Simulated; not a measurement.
Pa, 91 electrons, occupied as [Rn] 5f2 7s2 7p1 (not the ground configuration). Calculated with a radial shooting solver on a logarithmic mesh with Libxc functionals: scalar-relativistic Kohn-Sham, PBE, spin-polarised, spherical densities, finite nucleus; open shells are filled with parallel spins first (spin-orbit coupling, left out, can overturn this in heavy ions); Fermi nuclear charge, rms radius 5.6995 fm.

X-ray form factor f0, the Fourier transform of the density (f0(0) = 91):

sin(theta)/lambda (1/angstrom)  f0 (electrons)
0.05                                    88.987
0.1                                     84.838
0.15                                    80.453
0.2                                     76.129
0.25                                    71.893
0.3                                     67.862
0.4                                     60.743
0.5                                     54.792
0.6                                     49.674
0.8                                     41.281
1                                       34.878
1.25                                    28.708
1.5                                     23.828
2                                       17.320

The run behind this took 0.46 s of wall time on one thread of Arm Neoverse N1. The host was shared, so the time is rough.
